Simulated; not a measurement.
A set of 12 reactions (ligand exchange), with CCSD(T)/CBS values in kJ/mol:

```
                                                          reaction      ΔE
   `[SiH3][SiH2][BH][GeH3]` + NH₃ → `N[BH][GeH3]` + `[SiH3][SiH3]`  -150.0
    `F[SiH](F)[SeH]` + `C=C[SiH2]O` → `C=C[SiH2]O[SiH](F)F` + H₂Se   -84.5
  `[NH2][AlH][SiH3]` + `COB(N)O` → `COB(N)O[SiH3]` + `[NH2][AlH2]`   -81.2
           `O=C([SiH3])OCO` + `[AsH3]` → `[SiH3][AsH2]` + `O=COCO`   -45.1
       `FC[SiH]([SiH3])Cl` + `CNC` → `CN(C)[SiH]([SiH3])Cl` + `CF`   -84.7
                     `C[O][Mg][Br]` + HBr → `[Br][Mg][Br]` + CH₃OH   -86.6
                 `F[SiH2]F` + `N[SiH2]S` → `N[SiH2]S[SiH2]F` + H–F    72.8
                              `CB(O)Br` + CH₃OH → `COB(O)Br` + CH₄  -120.5
                              `CNB(F)F` + HCl → `FB(F)Cl` + CH₃NH₂    47.6
                         `FB(Cl)CCl` + `CCO` → `CCOB(F)Cl` + `CCl`  -142.2
`F/C=C/[S][AlH2]` + `[SiH3][SeH]` → `[AlH2][Se][SiH3]` + `F/C=C\S`   -29.6
                  `[SiH3]C[SeH]` + H₂Se → `[SeH][SeH]` + `C[SiH3]`   -47.3
```

Computed with an electronic-structure code on PBE0-D4/def2-TZVP structures; ΔE is electronic, products minus reactants. CCSD(T)/CBS adds triple-zeta CCSD(T) − MP2 to the extrapolated MP2 energy (def2 sets, frozen cores). This one scheme is used for every species. Double bonds are as drawn, so ΔE can hold a change between cis and trans. DFT in def2-TZVPP. For As, Br, Ge, Mg, Se outer-core shells are correlated without core-valence functions, which leaves a few kJ/mol of doubt a bond. Scalar relativity is left out up to krypton. One conformer a species, not always the lowest.

Q: Give the mean, mean absolute and largest difference (level minus CCSD(T)/CBS, kJ/mol) for: PBE-D4, PBE0-D4, ωB97X-V, ωB97M-V, PBE, r2SCAN, PBE0, CCSD/def2-TZVPP, CCSD(T)/def2-TZVPP, HF/def2-QZVPP, MP2/def2-QZVPP, SCS-MP2/def2-QZVPP, MP2/CBS(def2), CCSD/CBS(def2). (Estimate.)

A: Computed: 
```csv
level,mean,mean absolute,largest
PBE-D4,3.4,8.7,25.9
PBE0-D4,0.8,6.7,18.1
ωB97X-V,-0.1,2.8,-6.1
ωB97M-V,-0.9,3.5,-9.2
PBE,4.4,9.4,28.4
r2SCAN,0.2,4.4,-9.7
PBE0,1.8,7.7,20.3
CCSD/def2-TZVPP,-0.3,2.8,9.5
CCSD(T)/def2-TZVPP,0.2,1.9,-4.2
HF/def2-QZVPP,-7.5,14.4,34.8
MP2/def2-QZVPP,-2.1,3.6,-9.4
SCS-MP2/def2-QZVPP,-2.1,3.9,-13.4
MP2/CBS(def2),-2.2,3.5,-9.1
CCSD/CBS(def2),-0.6,2.1,5.4
```

The largest T1 diagnostic in the set is 0.015, for `O=C([SiH3])OCO` (customary mark 0.02).

CCSD(T)/CBS is a level of theory with its own doubt, and the functionals carry their triple-zeta basis error, so these figures describe this set and don't rank the functionals.

Wall times of runs on species here (2 to 16 atoms): PBE-D4/def2-TZVPP single point (46 runs), 0.2 to 5.5 s each on 2 to 8 threads, plus one NVIDIA H100 GPU for 2 of the runs; B97M-V/def2-TZVPP single point (40 runs), 0.45 to 20 s each on 2 to 8 threads; wB97M-V/def2-TZVPP single point (46 runs), 0.55 to 25 s each on 2 to 8 threads, plus one NVIDIA H100 GPU for 2 of the runs; CCSD(T)/def2-QZVPP single point (12 runs), 0.75 s to 2.5 min each on 2 to 4 threads; MP2/def2-QZVPP single point (33 runs), 4.9 to 73 s each on 2 to 8 threads, plus one NVIDIA H100 GPU for 2 of the runs; PBE0-D4/def2-TZVP vibrational analysis (40 runs), 1.2 s to 9.1 min each on 2 to 8 threads. They ran on various AMD EPYC, Arm Neoverse and Intel Xeon processors (where recorded). Some hosts and some GPUs were shared, and the program was a development build.
